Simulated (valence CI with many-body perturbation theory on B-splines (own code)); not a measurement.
## E1 transitions of Rf XCI

Level of theory: valence CI with perturbative core correlation (CI+MBPT): four valence electrons over a frozen Dirac-Fock core [Ne], radial functions for each j: 11 s, 11 p, 10 d, 8 f, 5 g, 2 h, with the one-electron correlation potential Σ1, the two-electron term Σ2, the three-electron term Σ3, Breit, model QED; selected CI, second order for the rest, scaled by the run's own slope (own B-spline code, finite nucleus).

No measured spectrum was set against this ion. As an estimate, large intervals hold to a few tenths of a per cent, small ones and those within an open d or f shell to about a per cent. Among the levels kept, up to 670 cm⁻¹ of a level comes from second order outside the variational space, and about a tenth of that is noise between levels of different J, which matters for small intervals.

Lines 151 to 200 of 494 in falling wavelength, among levels below 7257.8 eV, chosen from the strongest by gf and those to the six lowest levels. Wavelengths and rates use the calculated energies. Electric multipoles are in the length gauge, E1 and E2 with the static RPA response of the core. Weak lines are less certain than strong ones. Lines between different terms over intervals too small for the method are left out, as are lines whose strength nearly cancels. The highest levels of a list are the least certain.

Levels are named by their leading jj configuration (3d3/2^4 stands for four electrons in 3d with j = 3/2), which in mixed levels can hold well under half, so a name can repeat and another be missing. Letters in brackets count levels of one name in rising energy.

```csv
λ vac (nm),Upper,Lower,A (s⁻¹),S (a.u.) with core polarisation,S without
1.583,(3s 3p1/2 3d3/2 3d5/2) J=4 [d],(3s 3p1/2 3p3/2 3d3/2) J=3 [b],7.87e+11,1.39e-02,1.40e-02
1.582,(3s 3p3/2^2 3d5/2) J=2 [b],(3s 3p3/2^3) J=2,5.70e+11,5.57e-03,5.62e-03
1.581,(3s 3p1/2^2 3d5/2) J=2,(3s 3p1/2^2 3p3/2) J=2,2.61e+11,2.55e-03,2.57e-03
1.580,(3s 3p1/2 3d5/2^2) J=1 [a],(3s 3p1/2 3p3/2 3d5/2) J=1 [a],1.07e+12,6.25e-03,6.31e-03
1.575,(3s 3p1/2 3d5/2^2) J=4 [a],(3s 3p1/2 3p3/2 3d5/2) J=4 [a],1.06e+12,1.84e-02,1.85e-02
0.7496,(3s^2 3p3/2^2) J=2,(3s^2 3p1/2 3d3/2) J=2,7.67e+09,7.98e-06,8.07e-06
0.7473,(3s^2 3p3/2^2) J=2,(3s 3p1/2^2 3p3/2) J=1,6.53e+10,6.73e-05,6.80e-05
0.7335,(3s^2 3p3/2^2) J=0,(3s 3p1/2^2 3p3/2) J=1,5.92e+10,1.15e-05,1.16e-05
0.7331,(3s^2 3p3/2^2) J=2,(3s 3p1/2^2 3p3/2) J=2,2.18e+10,2.12e-05,2.14e-05
0.5646,(3s 3p3/2 3d3/2^2) J=3 [a],(3s 3p1/2 3p3/2 3d3/2) J=2 [f],4.03e+12,2.51e-03,2.53e-03
0.5612,(3s 3p3/2^2 3d5/2) J=4 [a],(3s^2 3p3/2 3d5/2) J=3,9.06e+12,7.11e-03,7.19e-03
0.5592,(3p1/2 3p3/2 3d3/2^2) J=3,(3s 3p1/2 3d3/2^2) J=2 [b],3.57e+12,2.15e-03,2.18e-03
0.5566,(3s 3p3/2^2 3d3/2) J=3 [a],(3s^2 3p3/2 3d3/2) J=2,1.23e+13,7.30e-03,7.38e-03
0.5552,(3s 3p1/2 3p3/2 3d3/2) J=2 [a],(3s^2 3p1/2 3d3/2) J=2,1.16e+12,4.88e-04,4.93e-04
0.5543,(3s 3p1/2 3p3/2^2) J=2 [a],(3s^2 3p1/2 3p3/2) J=2,1.93e+11,8.09e-05,8.20e-05
0.5540,(3s 3p1/2 3p3/2 3d3/2) J=2 [a],(3s 3p1/2^2 3p3/2) J=1,9.27e+11,3.89e-04,3.92e-04
0.5537,(3s 3p3/2 3d3/2^2) J=2 [a],(3s 3p1/2 3p3/2 3d3/2) J=1 [d],1.17e+13,4.91e-03,4.96e-03
0.5534,(3s 3p1/2 3p3/2 3d5/2) J=2 [a],(3s^2 3p1/2 3d5/2) J=2,6.64e+12,2.78e-03,2.81e-03
0.5527,(3s 3p1/2 3p3/2 3d3/2) J=1 [a],(3s^2 3p1/2 3d3/2) J=2,6.55e+11,1.64e-04,1.65e-04
0.5525,(3s 3p3/2^2 3d3/2) J=2 [b],(3s^2 3p3/2 3d3/2) J=1,1.10e+13,4.58e-03,4.63e-03
0.5522,(3s 3p1/2 3p3/2 3d3/2) J=0,(3s 3p1/2^2 3p3/2) J=1,4.05e+11,3.37e-05,3.40e-05
0.5513,(3s 3p3/2^2 3d5/2) J=5,(3s^2 3p3/2 3d5/2) J=4,1.82e+13,1.65e-02,1.67e-02
0.5512,(3s 3p1/2 3p3/2^2) J=2 [a],(3s^2 3p1/2 3p3/2) J=1,1.23e+13,5.06e-03,5.12e-03
0.5507,(3s 3p1/2 3p3/2 3d3/2) J=2 [d],(3s^2 3p1/2 3d3/2) J=1,6.70e+12,2.76e-03,2.79e-03
0.5506,(3p1/2 3p3/2^2 3d3/2) J=1 [a],(3s 3p1/2 3p3/2 3d3/2) J=1 [c],7.67e+12,1.90e-03,1.92e-03
0.5504,(3s 3p1/2 3p3/2 3d3/2) J=3 [a],(3s^2 3p1/2 3d3/2) J=2,7.61e+11,4.38e-04,4.43e-04
0.5499,(3s 3p3/2^2 3d5/2) J=4 [a],(3s^2 3p3/2 3d5/2) J=4,1.26e+13,9.31e-03,9.41e-03
0.5496,(3s 3p3/2 3d3/2^2) J=3 [a],(3s 3p1/2 3p3/2 3d3/2) J=2 [e],2.24e+13,1.28e-02,1.30e-02
0.5494,(3p1/2 3p3/2^2 3d3/2) J=1 [a],(3s 3p1/2 3p3/2 3d3/2) J=1 [b],1.77e+13,4.36e-03,4.40e-03
0.5490,(3s 3p3/2^2 3d3/2) J=4,(3s^2 3p3/2 3d3/2) J=3,3.21e+13,2.36e-02,2.38e-02
0.5490,(3p1/2 3p3/2^2 3d3/2) J=3,(3s 3p1/2 3p3/2 3d3/2) J=2 [d],4.08e+12,2.33e-03,2.36e-03
0.5488,(3p1/2 3p3/2^2 3d3/2) J=0,(3s 3p1/2 3p3/2 3d3/2) J=1 [c],5.03e+13,4.10e-03,4.15e-03
0.5474,(3s 3p3/2^2 3d3/2) J=1 [a],(3s 3p1/2 3p3/2^2) J=1 [b],2.05e+13,4.97e-03,5.02e-03
0.5471,(3s 3p1/2 3p3/2 3d5/2) J=3 [b],(3s^2 3p1/2 3d5/2) J=3,6.25e+12,3.54e-03,3.57e-03
0.5467,(3s 3p1/2 3p3/2^2) J=3,(3s^2 3p1/2 3p3/2) J=2,8.45e+12,4.77e-03,4.82e-03
0.5466,(3p1/2 3p3/2^2 3d3/2) J=3,(3s 3p1/2 3p3/2 3d3/2) J=3 [c],4.06e+12,2.29e-03,2.31e-03
0.5464,(3p1/2 3p3/2^2 3d3/2) J=4,(3s 3p1/2 3p3/2 3d3/2) J=3 [c],1.06e+13,7.68e-03,7.75e-03
0.5461,(3s 3p1/2 3p3/2 3d3/2) J=2 [a],(3s 3p1/2^2 3p3/2) J=2,5.23e+10,2.10e-05,2.11e-05
0.5455,(3p1/2 3p3/2^2 3d3/2) J=2 [a],(3s 3p1/2 3p3/2 3d3/2) J=2 [c],1.56e+13,6.23e-03,6.30e-03
0.5454,(3s 3p1/2 3p3/2 3d5/2) J=4 [b],(3s^2 3p1/2 3d5/2) J=3,4.22e+12,3.04e-03,3.07e-03
0.5448,(3p1/2 3p3/2 3d3/2^2) J=3,(3p1/2^2 3p3/2 3d3/2) J=3,4.57e+12,2.55e-03,2.58e-03
0.5447,(3p1/2 3p3/2^2 3d3/2) J=1 [b],(3s^2 3d3/2^2) J=0 [a],2.50e+13,5.98e-03,6.05e-03
0.5442,(3s 3p3/2^2 3d3/2) J=1 [b],(3s^2 3p3/2 3d3/2) J=2,2.48e+13,5.92e-03,5.98e-03
0.5439,(3s 3p1/2 3p3/2 3d5/2) J=2 [b],(3s^2 3p1/2 3d5/2) J=3,8.22e+12,3.26e-03,3.30e-03
0.5439,(3p1/2 3p3/2 3d3/2^2) J=4,(3p1/2^2 3p3/2 3d3/2) J=3,5.04e+13,3.61e-02,3.65e-02
0.5437,(3p1/2 3p3/2^2 3d3/2) J=4,(3s 3p1/2 3p3/2 3d3/2) J=3 [b],5.03e+13,3.59e-02,3.63e-02
0.5437,(3s 3p1/2 3d3/2 3d5/2) J=4 [a],(3s 3p1/2^2 3d5/2) J=3,7.38e+12,5.27e-03,5.32e-03
0.5437,(3s 3p1/2 3p3/2 3d3/2) J=1 [a],(3s 3p1/2^2 3p3/2) J=2,1.03e+12,2.44e-04,2.47e-04
0.5434,(3s 3p3/2^2 3d3/2) J=1 [b],(3s^2 3p3/2 3d3/2) J=1,7.08e+12,1.68e-03,1.70e-03
0.5434,(3p1/2 3p3/2^2 3d3/2) J=1 [a],(3s 3p1/2 3p3/2 3d3/2) J=2 [c],1.20e+13,2.85e-03,2.88e-03
```

The calculation behind this needed 1.9 min of wall time on one thread of Arm Neoverse V2. The host was shared with other jobs, which can slow a run.
